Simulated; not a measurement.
The numbers below are computed, except where a source is named.
Valence configurations of the plutonium ion Pu+ (all share [Rn]). Level of theory: Dirac Kohn-Sham, PBE, spin-unpolarised, spherical densities, finite nucleus; open shells are shared between the two j in proportion to 2j + 1; Fermi nuclear charge, rms radius 5.8948 fm (a radial shooting solver on a logarithmic mesh with Libxc functionals). Energies are relative to 5f6 7s1; eigenvalues in eV.

valence          E (eV)  e(5f5/2)  e(5f7/2)  e(6d3/2)  e(6d5/2)  e(7p1/2)
5f6 7s1           0.000    -8.598    -7.577         -         -         -
5f5 7s1 7p1       5.011   -14.584   -13.464         -         -    -7.377
5f4 6d1 7s1 7p1  10.396   -18.281   -17.076   -11.448   -10.602    -7.728
5f5 7s1.5 7p0.5   2.824   -13.909   -12.791         -         -    -7.028
5f6 6d1           2.170    -7.587    -6.574    -6.471    -5.970         -
5f5 7s2           0.665   -13.218   -12.102         -         -         -
5f4 7s2 7p1       9.878   -19.849   -18.635         -         -    -8.208
5f4 7s1 7p2      14.918   -21.141   -19.924         -         -    -8.828
5f2 7s1 7p4      51.667   -35.298   -33.890         -         -   -11.455
5f5 7p2           9.460   -15.886   -14.761         -         -    -8.017

NIST lists [Rn] 5f6 7s1 as the ground configuration; this level of theory agrees among the configurations tried. The energies are those of spherical spin-averaged densities, not of single terms.

Run times: 10 timed runs behind this took 0.32 to 0.47 s of wall time each (median 0.39 s), on one thread (processor not recorded).
